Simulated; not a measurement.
The numbers below are computed, except where a source is named.
Task: Level of theory: Dirac Kohn-Sham, LDA (Slater exchange, Perdew-Wang correlation), spin-unpolarised, spherical densities, point nucleus; open shells fill j = l - 1/2 first (a radial shooting solver on a logarithmic mesh with Libxc functionals). Each species is in its NIST ground configuration. Rank Nb3+, Db3+, Ta3+, V3+ by radius at which the density is 0.001 e/bohr^3 (bohr), largest first.

Result: Db3+ 3.55, Ta3+ 3.37, Nb3+ 3.29, V3+ 2.79.

Cost: 8 timed runs behind this needed 0.06 to 0.2 s of wall time each (median 0.11 s), on one thread (processor not recorded).
